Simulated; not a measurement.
Ne II, 9 electrons, occupied as [He] 2s2 2p5.

All-electron calculation, scalar-relativistic Kohn-Sham, r2SCAN, spin-polarised, spherical densities, finite nucleus; open shells are filled with parallel spins first; meta-GGA in the generalised Kohn-Sham scheme; Fermi nuclear charge, rms radius 3.0055 fm. Program: a radial shooting solver on a logarithmic mesh with Libxc functionals.

Energy parts (hartree):
total: -128.25633
kinetic: 128.26362
electron-nucleus: -303.54370
Hartree: 58.93066
exchange-correlation: -11.90692

Orbitals (lengths in bohr, moments of r in powers of bohr; <r^-3> diverges for s and p1/2; r(90%) holds 90 % of the orbital's charge):
| orbital | occ. | eigenvalue (hartree) | <1/r> | r(90%) | <r^-3> | <r^4> |
|---|---|---|---|---|---|---|
| 1s up | 1 | -31.64812 | 9.627 | 0.282 | - | 0.002969 |
| 1s down | 1 | -31.60419 | 9.637 | 0.282 | - | 0.002943 |
| 2s up | 1 | -2.16619 | 1.705 | 1.37 | - | 1.507 |
| 2s down | 1 | -2.07292 | 1.682 | 1.39 | - | 1.598 |
| 2p up | 3 | -1.25841 | 1.553 | 1.49 | 13.03 | 2.241 |
| 2p down | 2 | -1.15844 | 1.522 | 1.53 | 12.53 | 2.557 |

The highest occupied level is 2p down at -31.523 eV. Summed over all electrons, <r^2> = 6.840 bohr^2, which gives a Langevin (diamagnetic) susceptibility term of -5.42 x 10^-6 cm^3/mol.

Run on one thread of a shared host, so times are rough (Arm Neoverse N1): 0.16 s of CPU time, 0.16 s wall, 17 iterations on 2189 mesh points.
